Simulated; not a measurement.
The numbers below are computed, except where a source is named.
All-electron atom: the rutherfordium ion Rf4+ in [Rn] 5f14. Level of theory: non-relativistic Kohn-Sham, PBE, spin-polarised, spherical densities, point nucleus; relativity is left out, which matters for an element this heavy (a radial shooting solver on a logarithmic mesh with Libxc functionals).

Unscreened Slater integrals over Kohn-Sham orbitals (eV). They are taken over the spin-up orbitals.

integral,value
"F0(6p,6p)",16.076
"F2(6p,6p)",8.8798
"F0(6p,5f)",19.036
"F2(6p,5f)",7.2691
"G2(6p,5f)",3.4207
"G4(6p,5f)",2.7155
"F0(6p,6s)",16.814
"G1(6p,6s)",11.692
"F0(6p,5d)",19.755
"F2(6p,5d)",6.0462
"G1(6p,5d)",1.4566
"G3(6p,5d)",1.4704
"F0(5f,5f)",28.121
"F2(5f,5f)",14.183
"F4(5f,5f)",9.3662
"F6(5f,5f)",6.9214
"F0(5f,6s)",20.525
"G3(5f,6s)",3.8483
"F0(5f,5d)",31.116
"F2(5f,5d)",15.613
"F4(5f,5d)",10.350
"G1(5f,5d)",19.265
"G3(5f,5d)",12.053
"G5(5f,5d)",8.6564
"F0(6s,6s)",17.700
"F0(6s,5d)",21.441
"G2(6s,5d)",2.0231
"F0(5d,5d)",35.257
"F2(5d,5d)",18.666
"F4(5d,5d)",12.770

Time and hardware: the run behind this took 0.74 s on one thread (processor not recorded).
